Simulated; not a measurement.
Computed with an electronic-structure code on PBE0-D4/def2-TZVP structures; ΔE is electronic, products minus reactants. CCSD(T)/CBS is the MP2 limit (def2-TZVPP, def2-QZVPP) plus CCSD(T) − MP2 in def2-TZVPP, frozen cores. DFT in def2-TZVPP. For Li outer-core shells are correlated without core-valence functions, which leaves a few kJ/mol of doubt a bond. Each species was taken in one conformer, which may not be the lowest.

Reaction (redistribution): `[LiH]` + `OCBCl` → `[Li][OH]` + `CBCl`

```json
{"level": "r2SCAN", "ΔE (eV)": "-2.55"}
{"level": "MP2/def2-TZVPP", "ΔE (eV)": "-2.70"}
```

(1) What does CCSD(T)/CBS give? (Estimate.)

Largest T1 diagnostic among the species: 0.013.

## Answers

(1) The program gave: -2.64 eV. The listed levels differ from it by 0.09, -0.06 eV.

In def2-TZVPP, CCSD(T) changes the Hartree–Fock value by −0.09 eV (the triples alone add +0.01 eV) and MP2 changes it by −0.27 eV. From BLYP to BHLYP (50 % exact exchange), in def2-TZVPP and without D4, ΔE moves by +0.05 eV. Leaving LDA and LC-ωPBE aside and taking each functional with its dispersion term where it has one, the values, not all of them listed here, spread over 0.36 eV, from B2PLYP to B97M-V. LDA lies +0.14 eV from PBE without D4.

CCSD(T)/CBS has its own doubt, a few kJ/mol and more with outer-core shells, so smaller differences from it don't rank the levels.

Wall-clock times of runs on species here (2 to 8 atoms): LC-wPBE/def2-TZVPP single point (3 runs), 0.3 to 2.5 s each; PBE0-D4/def2-TZVP vibrational analysis (4 runs), 1.3 to 99 s each. They ran on 2 threads of AMD EPYC 7R13 or Arm Neoverse V1 (where recorded). Some hosts were shared with other jobs. The program was a development build.
